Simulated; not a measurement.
Pu49+, 45 electrons, occupied as [Kr] 4d8 6d1 (not the ground configuration).

Method: Dirac Kohn-Sham, PBE, spin-unpolarised, spherical densities, finite nucleus; open shells fill j = l - 1/2 first; Fermi nuclear charge, rms radius 5.8948 fm; computed with a radial shooting solver on a logarithmic mesh with Libxc functionals.

Energy parts (hartree):
total: -27970.2026
kinetic: 34992.1455
electron-nucleus: -68520.7479
Hartree: 5955.1218
exchange-correlation: -396.7220

Orbitals (lengths in bohr, moments of r in powers of bohr; r(90%) holds 90 % of the orbital's charge):
orbital	occ.	eigenvalue (hartree)	r(90%)	<r>	<r^4>	<1/r>
1s1/2	2	-4567.867	0.0246	0.01323	1.750e-07	127.3
2s1/2	2	-932.5802	0.0867	0.05469	0.00002346	32.35
2p1/2	2	-904.0389	0.0749	0.04413	0.00001329	32.34
2p3/2	4	-747.4432	0.0888	0.05462	0.00002601	23.37
3s1/2	2	-301.9308	0.209	0.1415	0.0008028	11.85
3p1/2	2	-288.9743	0.201	0.1326	0.0006746	11.76
3p3/2	4	-251.9881	0.225	0.1507	0.001080	9.399
3d3/2	4	-231.6191	0.201	0.1298	0.0006724	9.275
3d5/2	6	-224.1769	0.208	0.1351	0.0007673	8.810
4s1/2	2	-133.7002	0.411	0.2894	0.01250	5.491
4p1/2	2	-127.8572	0.409	0.2848	0.01214	5.408
4p3/2	4	-116.1309	0.447	0.3129	0.01738	4.596
4d3/2	4	-107.0648	0.439	0.3007	0.01578	4.468
4d5/2	4	-104.7225	0.449	0.3083	0.01730	4.307
6d3/2	1	-41.31960	1.17	0.8454	0.8593	1.690
6d5/2	0	-40.79202	1.19	0.8567	0.9053	1.655

The highest occupied level is 6d3/2 at -1124.4 eV. The electron density at the nucleus is 7.239e+06 e/bohr^3. Summed over all electrons, <r^2> = 2.897 bohr^2, which gives a Langevin (diamagnetic) susceptibility term of -2.29 x 10^-6 cm^3/mol. The density falls to 0.001 e/bohr^3 at r = 1.55 bohr.

Timing: the calculation behind this took 0.11 s of wall time on one thread (processor not recorded).
